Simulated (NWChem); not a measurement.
```tsv
	SMILES	formula	geometry optimised at
A	[CH3][Al]([Cl])[OH]	CH4AlClO	PBE0/def2-SVP
B	[CH3][AlH][OH]	CH5AlO	PBE0/def2-SVP
C	[CH3][Al]([OH])[Br]	CH4AlBrO	PBE0/def2-SVP
D	[CH3][Al]([OH])[I]	CH4AlIO	PBE0/def2-SVP
```

Problem. Rank by lowest singlet excitation energy, lowest first, as NWChem gives it at B3LYP/def2-SVPD, TDA; def2 core potentials past Kr. Flexible species stand in one conformer each, which need not be the lowest.

Solution. D (5.48 eV), B (5.89 eV), C (6.25 eV), A (6.79 eV)
